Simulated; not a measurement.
The einsteinium ion Es30+, 69 electrons, occupied as [Xe] 4f14 5d1. Calculated with a radial shooting solver on a logarithmic mesh with Libxc functionals: Dirac Kohn-Sham, LB94 model potential, spin-unpolarised, spherical densities, finite nucleus; open shells fill j = l - 1/2 first; Fermi nuclear charge, rms radius 5.85 fm (estimated from 0.836 A^(1/3) + 0.57 fm).

Unscreened Slater integrals over Kohn-Sham orbitals (cm^-1). Large and small components are both included. Empty in this configuration: 5d5/2.

| integral | value |
|---|---|
| F0(5d3/2,5d3/2) | 306770 |
| F2(5d3/2,5d3/2) | 162030 |
| F0(5d3/2,5p3/2) | 312350 |
| F2(5d3/2,5p3/2) | 165840 |
| G1(5d3/2,5p3/2) | 210420 |
| G3(5d3/2,5p3/2) | 134770 |
| F0(5d3/2,5p1/2) | 326340 |
| G1(5d3/2,5p1/2) | 203200 |
| F0(5d3/2,5s1/2) | 328590 |
| G2(5d3/2,5s1/2) | 156330 |
| F0(5d3/2,5d5/2) | 302980 |
| F2(5d3/2,5d5/2) | 159980 |
| G2(5d3/2,5d5/2) | 159230 |
| G4(5d3/2,5d5/2) | 110440 |
| F0(5p3/2,5p3/2) | 318480 |
| F2(5p3/2,5p3/2) | 170960 |
| F0(5p3/2,5p1/2) | 333540 |
| G2(5p3/2,5p1/2) | 165050 |
| F0(5p3/2,5s1/2) | 336000 |
| G1(5p3/2,5s1/2) | 211930 |
| F0(5p3/2,5d5/2) | 308300 |
| F2(5p3/2,5d5/2) | 163280 |
| G1(5p3/2,5d5/2) | 206870 |
| G3(5p3/2,5d5/2) | 132230 |
| F0(5p1/2,5p1/2) | 352590 |
| F0(5p1/2,5s1/2) | 355610 |
| G1(5p1/2,5s1/2) | 244660 |
| F0(5p1/2,5d5/2) | 321430 |
| G3(5p1/2,5d5/2) | 122440 |
| F0(5s1/2,5s1/2) | 358790 |
| F0(5s1/2,5d5/2) | 323550 |
| G2(5s1/2,5d5/2) | 147100 |
| F0(5d5/2,5d5/2) | 299400 |
| F2(5d5/2,5d5/2) | 158380 |
| F4(5d5/2,5d5/2) | 109830 |

The calculation behind this took 0.2 s of wall time on one thread (processor not recorded).
